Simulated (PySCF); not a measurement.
**Telling isomers of C$_{5}$H$_{11}$NO apart by NMR**

[PySCF 2.14: coordinates at the GFN2-xTB level; σ from GIAO-PBE0/pcSseg-1; single conformer; equivalent nuclei averaged; in vacuum; non-relativistic Hamiltonian]

References, each an isolated molecule treated in the same way: ¹H and ¹³C vs TMS. Where no couplings were computed, multiplicities follow the n + 1 count of equivalent neighbours, and m marks all less simple cases (inequivalent or close neighbours, rings, F or P nearby). Acid and N–H amide carbonyl carbons lie up to 10 ppm further downfield in solution (hydrogen bonding). Shifts are as computed. Against solution values, carbons near 30 ppm lie about +3 ppm off and those near 130 ppm about +5 ppm (rms about the fit 2.1 ppm; single classes can miss by 10 ppm). Of 1328 compounds with measured shifts, 309 miss one by over three times the rms of a fit or turn the order of signals round; such compounds aren't used in these exercises. Signals without a measured value on file couldn't be tested in this way; 1H shifts scatter by 0.2 ppm about their fit, and single ones miss by 0.5 ppm. OH and NH positions are gas-phase values without hydrogen bonding to other molecules.

(1) Tabulate the signals of `CNC(=O)C(C)C`, `CO/C=C\N(C)C`, `CC(C)N(C)C=O` and their relative energies.

(2) What is the quickest way to tell CNC(=O)C(C)C from CO/C=C\N(C)C?

(3) What is the quickest way to tell CO/C=C\N(C)C from CC(C)N(C)C=O?

(4) What is the quickest way to tell CNC(=O)C(C)C from CC(C)N(C)C=O?

Results:

(1) 
```tsv
SMILES	carbon types	δC	δH	E rel. (kcal/mol)
CNC(=O)C(C)C	1×C 1×CH 3×CH3	176.7, 40.0, 26.3, 21.9	4.39 (br, 1H), 3.13 (d, 3H), 1.86 (sept, 1H), 1.15 (d, 6H)	0.0
CO/C=C\N(C)C	2×CH 3×CH3	129.8, 123.9, 60.3, 44.4	4.91 (d, 1H), 4.53 (d, 1H), 3.60 (s, 3H), 2.75 (s, 6H)	52.7
CC(C)N(C)C=O	2×CH 3×CH3	162.8, 42.4, 29.4, 21.3	8.01 (s, 1H), 5.05 (sept, 1H), 2.79 (s, 3H), 1.16 (d, 6H)	7.9
```

Energies are electronic energies at PBE0/pcSseg-1 on these geometries, without zero-point or thermal terms, each for the one conformer computed, which needn't be the lowest.

(2) Both give the same number of carbon signals, but DEPT or the intensities differ. The first has an amide carbonyl carbon (C) at 176.7 ppm, the second an alkene carbon bearing oxygen (CH) at 129.8 ppm. In the proton spectra the most deshielded non-exchanging signals are 3.13 (d, 3H) and 4.91 (d, 1H).

(3) Both give the same number of carbon signals, with the same numbers of each carbon type, so the positions decide. The first has an alkene carbon bearing nitrogen (CH) at 123.9 ppm, the second an sp3 CH bonded to N at 42.4 ppm. Their most deshielded carbons lie at 129.8 and 162.8 ppm. In the proton spectra the most deshielded non-exchanging signals are 4.91 (d, 1H) and 8.01 (s, 1H).

(4) Both give the same number of carbon signals, but DEPT or the intensities differ. The first has an amide carbonyl carbon (C) at 176.7 ppm, the second an amide carbonyl carbon (CH) at 162.8 ppm. In the proton spectra the most deshielded non-exchanging signals are 3.13 (d, 3H) and 8.01 (s, 1H).

Timing: 3 timed runs behind this (PBE0/pcSseg-1 NMR shielding; inputs of 18 atoms) took 12 to 24 s of wall time each, on one thread of various AMD EPYC and Arm Neoverse processors. The hosts were shared with other jobs, which can slow a run.
